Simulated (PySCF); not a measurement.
Stepwise substitution at one centre (Al N(CH3)2-I). Gas-phase values, no solvent. One relaxed conformer stands for each flexible species; it need not be the lowest. Strings in code marks are SMILES.

The HOMO–LUMO gap from two functionals at the same geometries (B3LYP-D3(BJ)/def2-SVP), both in PySCF: PBE-D3(BJ)/def2-TZVP and B3LYP-D3(BJ)/def2-TZVP. B3LYP has the VWN-RPA correlation part, as in Gaussian. 

```
species                                                                     B3LYP-D3(BJ)/def2-TZVP (eV)
--------------------------------------------------------------------------  ---------------------------
0 of 3 N(CH3)2 replaced by I (`[N](C)([Al]([N](C)C)[N](C)C)C`)                                     5.75
1 of 3 N(CH3)2 replaced by I                                                                       5.50
2 of 3 N(CH3)2 replaced by I (`[I][Al]([I])[N](C)C` (C–N–Al–I torsion 0°))                         5.21
3 of 3 N(CH3)2 replaced by I                                                                       5.24
```

Task: What does PBE-D3(BJ)/def2-TZVP give for each?

Result: 
- 0 of 3 N(CH3)2 replaced by I (`[N](C)([Al]([N](C)C)[N](C)C)C`): 4.12
- 1 of 3 N(CH3)2 replaced by I: 3.84
- 2 of 3 N(CH3)2 replaced by I (`[I][Al]([I])[N](C)C` (C–N–Al–I torsion 0°)): 3.60
- 3 of 3 N(CH3)2 replaced by I: 3.85
Over these rows, drawn at random from the members with no instability flagged (it was tested for open shells, ions and some series alone), PBE minus B3LYP-D3(BJ): mean -1.57 eV, from -1.66 eV to -1.39 eV.
